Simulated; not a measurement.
All-electron atom: Ac I in [Rn] 6d1 7s2 (the NIST ground configuration).

Calculated with a radial shooting solver on a logarithmic mesh with Libxc functionals: Dirac Kohn-Sham, PBEsol, spin-unpolarised, spherical densities, point nucleus; open shells are shared between the two j in proportion to 2j + 1.

Energy parts (hartree):
total: -25779.5933
kinetic: 31092.0171
electron-nucleus: -66114.7789
Hartree: 9687.1774
exchange-correlation: -444.0088

Orbitals (lengths in bohr, moments of r in powers of bohr; <r^-3> diverges for s and p1/2; r(max) is where P^2 peaks):
orbital  occ.  eigenvalue (hartree)   <1/r>    r(max)  <r^-3>       <r^4>
1s1/2       2             -3926.894   116.0  0.008603       -   2.329e-07
2s1/2       2             -724.1463   29.11   0.05101       -  0.00003216
2p1/2       2             -697.4094   29.01   0.03672       -  0.00001859
2p3/2       4             -577.9838   21.93   0.04527   31320  0.00003336
3s1/2       2             -180.5238   10.62    0.1438       -    0.001148
3p1/2       2             -168.4124   10.51    0.1334       -   0.0009806
3p3/2       4             -141.1436   8.647    0.1505    7655    0.001503
3d3/2       4             -121.7754   8.551    0.1160    1357   0.0009607
3d5/2       6             -116.1512   8.162    0.1206    1064    0.001087
4s1/2       2             -44.82733   4.540    0.3209       -     0.02381
4p1/2       2             -39.43625   4.428    0.3172       -     0.02450
4p3/2       4             -32.44743   3.783    0.3508    1979     0.03636
4d3/2       4             -23.80532   3.600    0.3393   326.3     0.03913
4d5/2       6             -22.51035   3.463    0.3492   249.2     0.04375
4f5/2       6             -11.18187   3.180    0.2998   59.82     0.05061
4f7/2       8             -10.85571   3.129    0.3042   56.21     0.05349
5s1/2       2              -9.61034   1.984    0.6748       -      0.4595
5p1/2       2              -7.58217   1.870    0.6976       -      0.5669
5p3/2       4              -6.01089   1.634    0.7700   442.6      0.8534
5d3/2       4              -3.06219   1.403    0.8442   58.28       1.581
5d5/2       6              -2.83504   1.353    0.8689   43.88       1.793
6s1/2       2              -1.48480  0.8259     1.464       -       11.85
6p1/2       2              -0.92311  0.7242     1.612       -       20.25
6p3/2       4              -0.67556  0.6283     1.808   67.28       34.01
7s1/2       2              -0.14612  0.2901     3.756       -       677.1
6d3/2     0.4              -0.09181  0.3770     2.591   3.725       377.1
6d5/2     0.6              -0.07788  0.3555     2.724   2.617       482.6

The highest occupied level is 6d5/2 at -2.119 eV. For comparison, the ionisation energy in NIST's Atomic Spectra Database is 5.380 eV (measured). In exact Kohn-Sham theory the highest level is minus the ionisation energy, but local and semilocal functionals leave it too shallow, through self-interaction and a potential that decays too fast; potentials with the right tail come closer.

Beside tabulated values, note that spin-unpolarised runs miss the spin-polarisation part of the exchange energy of open shells.

Run time: the calculation behind this needed 2.8 s on one thread (processor not recorded).
